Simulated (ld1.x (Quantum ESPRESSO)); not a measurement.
Before and after: TM semilocal potential for americium (Am)

* Element: Am
* Generator: ld1.x (Quantum ESPRESSO) 7.5
* Type: norm-conserving Troullier–Martins (semilocal form)
* Functional: PBE
* Relativity: scalar-relativistic
* Frozen core: [Xe] 4f14 5d10 6s2
* Valence charge: 15
* Reference configuration: 5f6.5 6p6 6d0.5 7s2 7p0
* Partial waves: 7s (bound): rc 3.00 bohr; 6d (bound): rc 3.80 bohr; 5f (bound): rc 1.15 bohr; 6p (bound): rc 2.00 bohr
* Local potential: the p channel
* Core correction: a·sin(br)/r model core inside 0.60 bohr

Change: wave 7s (bound): rc 3.00 bohr becomes 7s (bound): rc 2.32 bohr.

Cutoffs: the cutoffs (Ry, on a coarse ladder) from which the occupation-weighted sum of valence levels, in a spherical-Bessel basis at the reference potential, stays within 10 and 1 mRy of its value at 400 Ry; they do not see the model core or the augmentation charge, which bear on the density cutoff. Errors are all-electron minus pseudo energies relative to the spin-unpolarised reference configuration.

**Question.** How do hardness, ghosts and transferability respond?

**Answer.** The potential gets neither clearly harder nor softer (160 Ry and 180 Ry → 160 Ry and 180 Ry); the f channel sets the loose cutoff, while the largest relative change is in s, which becomes harder; of the 6 tests that both files solve, the error grows in 0 and shrinks in 6 by more than 15 % and 0.3 meV (median size 72.4 → 34.5 meV); the range in which the s phases agree narrows (upper end 1.0 → 0.0); neither file shows a bound ghost at the reference potential, the only one tested. Less of the atom is replaced, so other configurations are described better. A semilocal file is local in each channel, so a ghost entry of none says nothing of the separable form that plane-wave codes build from it.

| quantity | base | changed |
| --- | --- | --- |
| cutoff, loose | 160 Ry | 160 Ry |
| cutoff, tight | 180 Ry | 180 Ry |
| loose cutoff by channel (10 mRy a level) | s 6 Ry, d 8 Ry, f 140 Ry, p 25 Ry | s 12 Ry, d 8 Ry, f 140 Ry, p 25 Ry |
| bound ghosts | none | none |
| tests counted (converged, no solver errors) | 6 of 7 | 6 of 7 |
| error for 5f7 6p6 6d0 7s2 7p0, meV [ΔE -1.01 eV] | -43 | -7.9 |
| error for 5f7 6p6 6d0 7s1 7p0, meV [ΔE 5.39 eV] | -84 | -42 |
| error for 5f7 6p6 6d0 7s0 7p0, meV [ΔE 17.26 eV] | -162 | -58 |
| error for 5f7 6p6 6d0 7s1.5 7p0, meV [ΔE 1.55 eV] | -60 | -27 |
| error for 5f7 6p6 6d0.5 7s1.5 7p0, meV [ΔE 0.35 eV] | -55 | -8.5 |
| error for 5f7 6p6 6d1 7s0 7p0, meV [ΔE 7.77 eV] | -122 | -42 |
| s: phases at 4.12 bohr within 0.05 rad from the reference energy up to (Ry; the scan ends near 5) | 1.0 | 0.0 |
| p: phases at 4.12 bohr within 0.05 rad from the reference energy up to (Ry; the scan ends near 5) | 2.3 | 2.3 |
| d: phases at 4.12 bohr within 0.05 rad from the reference energy up to (Ry; the scan ends near 5) | 1.2 | 1.2 |
| f: phases at 4.12 bohr within 0.05 rad from the reference energy up to (Ry; the scan ends near 5) | to the end of the scan | to the end of the scan |

Base: Tests not counted: 5f7 6p6 6d0 7s1 7p1 (solver errors, printed error -12.9 eV). Changed file: Tests not counted: 5f7 6p6 6d0 7s1 7p1 (solver errors, printed error -7.7 eV).

The phases are scanned on a grid, which can step over a narrow ghost, so a range of agreement may be shorter than given.

Time and hardware: of two timed runs behind this, the shorter took 2.8 s of wall time and the longer 5 s, on one thread (processor not recorded).
